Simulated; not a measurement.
Computed with an electronic-structure code on PBE0-D4/def2-TZVP structures; ΔE is electronic, products minus reactants. CBS: MP2 limit from def2 TZ/QZ plus the TZ coupled-cluster correction, frozen cores. DFT in def2-TZVPP. B3LYP here is the variant with VWN-RPA as its local correlation; programs differ in this. HSE06 is defined as in plane-wave codes. For Br, Ga outer-core shells are correlated without core-valence functions, which leaves a few kJ/mol of doubt a bond. Scalar relativity is left out up to krypton.

Reaction (formal exchange of groups at a Ga–H bond): `[GaH2][Br]` + `FC(Br)(Br)Br` → `[Br][GaH][Br]` + `FC(Br)Br`

```json
{"level": "PBE-D4", "ΔE (kJ/mol)": "-204.0", "difference from CCSD(T)/CBS": "11.7"}
{"level": "revPBE-D4", "ΔE (kJ/mol)": "-200.4", "difference from CCSD(T)/CBS": "15.3"}
{"level": "BLYP-D4", "ΔE (kJ/mol)": "-203.3", "difference from CCSD(T)/CBS": "12.4"}
{"level": "r2SCAN-D4", "ΔE (kJ/mol)": "-215.7", "difference from CCSD(T)/CBS": "0.0"}
{"level": "B97M-V", "ΔE (kJ/mol)": "-207.6", "difference from CCSD(T)/CBS": "8.1"}
{"level": "PBE0-D4", "ΔE (kJ/mol)": "-217.4", "difference from CCSD(T)/CBS": "-1.7"}
{"level": "B3LYP-D4", "ΔE (kJ/mol)": "-215.0", "difference from CCSD(T)/CBS": "0.7"}
{"level": "r2SCANh-D4", "ΔE (kJ/mol)": "-219.6", "difference from CCSD(T)/CBS": "-3.9"}
{"level": "r2SCAN0-D4", "ΔE (kJ/mol)": "-225.2", "difference from CCSD(T)/CBS": "-9.5"}
{"level": "HSE06-D4", "ΔE (kJ/mol)": "-217.6", "difference from CCSD(T)/CBS": "-1.9"}
{"level": "BHLYP-D4", "ΔE (kJ/mol)": "-230.0", "difference from CCSD(T)/CBS": "-14.3"}
{"level": "CAM-B3LYP-D4", "ΔE (kJ/mol)": "-217.5", "difference from CCSD(T)/CBS": "-1.8"}
{"level": "ωB97M-V", "ΔE (kJ/mol)": "-213.6", "difference from CCSD(T)/CBS": "2.1"}
{"level": "B2PLYP", "ΔE (kJ/mol)": "-219.8", "difference from CCSD(T)/CBS": "-4.1"}
{"level": "PBE-QIDH", "ΔE (kJ/mol)": "-224.2", "difference from CCSD(T)/CBS": "-8.5"}
{"level": "PBE", "ΔE (kJ/mol)": "-207.4", "difference from CCSD(T)/CBS": "8.3"}
{"level": "revPBE", "ΔE (kJ/mol)": "-210.4", "difference from CCSD(T)/CBS": "5.3"}
{"level": "BLYP", "ΔE (kJ/mol)": "-211.4", "difference from CCSD(T)/CBS": "4.3"}
{"level": "r2SCAN", "ΔE (kJ/mol)": "-216.3", "difference from CCSD(T)/CBS": "-0.6"}
{"level": "PBE0", "ΔE (kJ/mol)": "-220.1", "difference from CCSD(T)/CBS": "-4.4"}
{"level": "r2SCANh", "ΔE (kJ/mol)": "-220.2", "difference from CCSD(T)/CBS": "-4.5"}
{"level": "r2SCAN0", "ΔE (kJ/mol)": "-225.9", "difference from CCSD(T)/CBS": "-10.2"}
{"level": "HSE06", "ΔE (kJ/mol)": "-220.2", "difference from CCSD(T)/CBS": "-4.5"}
{"level": "BHLYP", "ΔE (kJ/mol)": "-234.4", "difference from CCSD(T)/CBS": "-18.7"}
{"level": "CAM-B3LYP", "ΔE (kJ/mol)": "-220.3", "difference from CCSD(T)/CBS": "-4.6"}
{"level": "LC-ωPBE", "ΔE (kJ/mol)": "-218.9", "difference from CCSD(T)/CBS": "-3.2"}
{"level": "HF/def2-SVP", "ΔE (kJ/mol)": "-257.0", "difference from CCSD(T)/CBS": "-41.3"}
{"level": "MP2/def2-SVP", "ΔE (kJ/mol)": "-221.9", "difference from CCSD(T)/CBS": "-6.2"}
{"level": "CCSD/def2-SVP", "ΔE (kJ/mol)": "-228.1", "difference from CCSD(T)/CBS": "-12.4"}
{"level": "CCSD(T)/def2-SVP", "ΔE (kJ/mol)": "-222.3", "difference from CCSD(T)/CBS": "-6.6"}
{"level": "HF/def2-TZVPP", "ΔE (kJ/mol)": "-254.1", "difference from CCSD(T)/CBS": "-38.4"}
{"level": "MP2/def2-TZVPP", "ΔE (kJ/mol)": "-215.2", "difference from CCSD(T)/CBS": "0.5"}
{"level": "CCSD/def2-TZVPP", "ΔE (kJ/mol)": "-224.0", "difference from CCSD(T)/CBS": "-8.3"}
{"level": "CCSD(T)/def2-TZVPP", "ΔE (kJ/mol)": "-218.0", "difference from CCSD(T)/CBS": "-2.3"}
{"level": "HF/def2-QZVPP", "ΔE (kJ/mol)": "-252.6", "difference from CCSD(T)/CBS": "-36.9"}
{"level": "MP2/def2-QZVPP", "ΔE (kJ/mol)": "-213.3", "difference from CCSD(T)/CBS": "2.4"}
{"level": "SCS-MP2/def2-QZVPP", "ΔE (kJ/mol)": "-214.9", "difference from CCSD(T)/CBS": "0.8"}
{"level": "HF/CBS(def2)", "ΔE (kJ/mol)": "-252.4", "difference from CCSD(T)/CBS": "-36.7"}
{"level": "MP2/CBS(def2)", "ΔE (kJ/mol)": "-212.9", "difference from CCSD(T)/CBS": "2.8"}
{"level": "CCSD/CBS(def2)", "ΔE (kJ/mol)": "-221.7", "difference from CCSD(T)/CBS": "-6.0"}
{"level": "CCSD(T)/CBS", "ΔE (kJ/mol)": "-215.7", "difference from CCSD(T)/CBS": "0"}
```

Largest T1 diagnostic among the species: 0.011.

From PBE to PBE0 (25 % exact exchange), in def2-TZVPP and without D4, ΔE moves by −12.7 kJ/mol. Leaving LDA and LC-ωPBE aside and taking each functional with its dispersion term where it has one, the values spread over 29.6 kJ/mol, from BHLYP-D4 to revPBE-D4. LDA lies +9.7 kJ/mol from PBE without D4.

CCSD(T)/CBS has its own doubt, a few kJ/mol and more with outer-core shells, so smaller differences from it don't rank the levels.

Wall-clock times of runs on species here (4 to 5 atoms): BLYP-D4/def2-TZVPP single point (4 runs), 0.95 to 2.4 s each; PBE0-D4/def2-TZVPP single point (4 runs), 1.2 to 3.8 s each; CAM-B3LYP-D4/def2-TZVPP single point (4 runs), 1.5 to 4.5 s each; r2SCANh-D4/def2-TZVPP single point (4 runs), 2.2 to 7 s each; wB97M-V/def2-TZVPP single point (4 runs), 4.6 to 15 s each; PBE0-D4/def2-TZVP vibrational analysis (4 runs), 30 s to 2 min each. They ran on 2 to 4 threads of Arm Neoverse V1 or Arm Neoverse V2 (where recorded). Some hosts were shared, so the times are rough. The program was a development build.
